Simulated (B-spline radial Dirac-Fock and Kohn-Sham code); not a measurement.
Method: relaxed Dirac-Fock hole states (ΔSCF) with Breit and QED corrections and a finite nucleus. Computed with a radial finite-basis atomic code. Free neutral atoms.

Question: Order these X-ray lines by photon energy, lowest first.
A. Pa Lγ5
B. Tb Lγ3
C. Cm Lβ6
D. Bi Lβ15
E. Zr Kα2
F. Tb Lβ15

Answer: F (7353.8 eV), B (8421.7 eV), D (12950.6 eV), E (15688.9 eV), C (17278.1 eV), A (18921.3 eV).
